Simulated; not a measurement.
```xyz
10

Si    0.963   -0.944    0.583
C     0.041    0.678    0.451
Al   -1.077    0.816   -1.122
Br   -3.118   -0.157   -1.058
H     1.772   -1.172   -0.647
H     1.885   -0.971    1.750
H     0.002   -2.071    0.712
H     0.773    1.493    0.441
H    -0.580    0.786    1.348
H    -0.660    1.541   -2.458
```

Charge 0, multiplicity 1.

(1) List the PBE/def2-TZVPP orbital energies in eV. (Estimate.)

## Answers

(1) Computed: Occupied: -13088.70, -1779.61, -1681.84, -1516.19, -1516.16, -1516.14, -1507.33, -268.84, -228.62, -170.73, -170.63, -170.59, -137.36, -107.56, -94.09, -94.09, -94.08, -69.67, -69.49, -69.39, -67.41, -67.39, -67.36, -67.28, -67.28, -19.00, -17.31, -12.90, -10.58, -10.44, -8.99, -8.25, -8.22, -8.07, -7.59, -7.45, -6.84. Lowest empty: -2.18, -1.00, -0.24, 0.43, 0.72, 0.91, 1.02, 1.33.
